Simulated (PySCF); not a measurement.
# Removing the step error of a finite difference

System: C2H6AlF (SMILES [CH3][Al]([CH3])[F]), singlet, at a GFN2-xTB geometry (such geometries of metal compounds can be far from the true shape). Level: HF/6-31G, polarisability in PySCF. Sums are taken with unrounded values, so a last digit can differ.

Second differences of the energy in a field along z gave a polarisability along z of 39.728 bohr³ at step 0.005 and 39.836 bohr³ at step 0.02 (atomic units).

Task: Extrapolate to zero step.

Result: The leading error of a symmetric difference goes as h², so A(h) = A0 + c h². Then c = (39.836 - (39.728))/(0.02² - 0.005²) = 288 (atomic units) and A0 = 39.728 - c × 0.005² = 39.721 bohr³. The analytic value from the same program and level is 39.721 bohr³: the smaller step missed it by 0.007, the extrapolation by 0.000.
